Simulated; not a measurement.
Geometry optimisation, RKS PBE0-D4/6-31G.

Input:

```yaml
crystal:
  periodic: [false, false, false]
  atoms:
    - { symbol: C, position_ang: [-0.4143, -1.9031, 0.9897] }
    - { symbol: "N", position_ang: [-0.4811, -0.5929, 0.2884] }
    - { symbol: C, position_ang: [0.5578, -0.0455, -0.1933] }
    - { symbol: F, position_ang: [1.8784, -0.6378, -0.0516] }
    - { symbol: Al, position_ang: [0.4723, 1.6768, -1.1204] }
    - { symbol: O, position_ang: [-1.1563, 2.5279, -1.2894] }
    - { symbol: H, position_ang: [0.2027, -1.7913, 1.8888] }
    - { symbol: H, position_ang: [-0.0414, -2.6376, 0.2977] }
    - { symbol: H, position_ang: [-1.4924, -2.1001, 1.3284] }
    - { symbol: H, position_ang: [1.7907, 2.3727, -1.6621] }
    - { symbol: H, position_ang: [-1.2512, 3.074, -0.4558] }
basis:
  gaussian: { orbitals: "6-31G" }
hamiltonian:
  xc: pbe0
  dispersion: d4
relax:
  f_tol: 0.02
  max_steps: 40
scf:
  lower_state_search: "off"
```

Command:

```bash
$ dft run input.yaml --threads 1 --pin off --max-ram 2048MiB --backend cpu --events-out ev --progress --plain --runs-dir out
```

Question: Where does it end, and by what steps?

Answer: The forces met the threshold. The force dipped under the threshold on the way, but the program's further checks kept it going. Limits of this set-up: no polarisation functions. After 27 steps the energy has fallen by 0.747 eV; H7 moved furthest, 0.76 Å.

| step | energy less start (eV) | largest force component (eV/Å) | accepted |
| --- | --- | --- | --- |
| 0 | 0.0000 | 2.200 | yes |
| 1 | -0.2495 | 2.128 | yes |
| 2 | -0.3563 | 2.889 | yes |
| 3 | -0.6396 | 1.017 | yes |
| 4 | -0.6504 | 0.761 | yes |
| 5 | -0.7147 | 0.254 | yes |
| 6 | -0.7183 | 0.101 | yes |
| 7 | -0.7202 | 0.085 | yes |
| 8 | -0.7203 | 0.084 | yes |
| 9 | -0.7226 | 0.262 | yes |
| 10 | -0.7243 | 0.151 | yes |
| 11 | -0.7299 | 0.058 | yes |
| 12 | -0.7186 | 0.659 | no |
| 13 | -0.7335 | 0.153 | yes |
| 14 | -0.7353 | 0.186 | yes |
| 15 | -0.7337 | 0.332 | no |
| 16 | -0.7392 | 0.082 | yes |
| 17 | -0.7402 | 0.150 | yes |
| 18 | -0.7441 | 0.060 | yes |
| 19 | -0.7450 | 0.097 | yes |
| 20 | -0.7453 | 0.100 | yes |
| 21 | -0.7458 | 0.035 | yes |
| 22 | -0.7463 | 0.006 | yes |
| 23 | -0.7463 | 0.089 | yes |
| 24 | -0.7467 | 0.048 | yes |
| 25 | -0.7469 | 0.028 | yes |
| 26 | -0.7469 | 0.026 | yes |
| 27 | -0.7470 | 0.014 | yes |

```xyz
11
Properties=species:S:1:pos:R:3
C -0.423 -1.792 1.060
N -0.383 -0.469 0.442
C 0.554 -0.052 -0.291
F 1.688 -0.887 -0.577
Al 0.592 1.747 -1.122
O -0.758 2.754 -0.820
H -0.507 -1.662 2.143
H 0.449 -2.410 0.831
H -1.332 -2.300 0.723
H 1.773 2.298 -2.028
H -1.587 2.716 -0.339
```

Time of the run: 3 min on 1 thread of Arm Neoverse N1, on a shared host, peak memory 0.18 GiB.
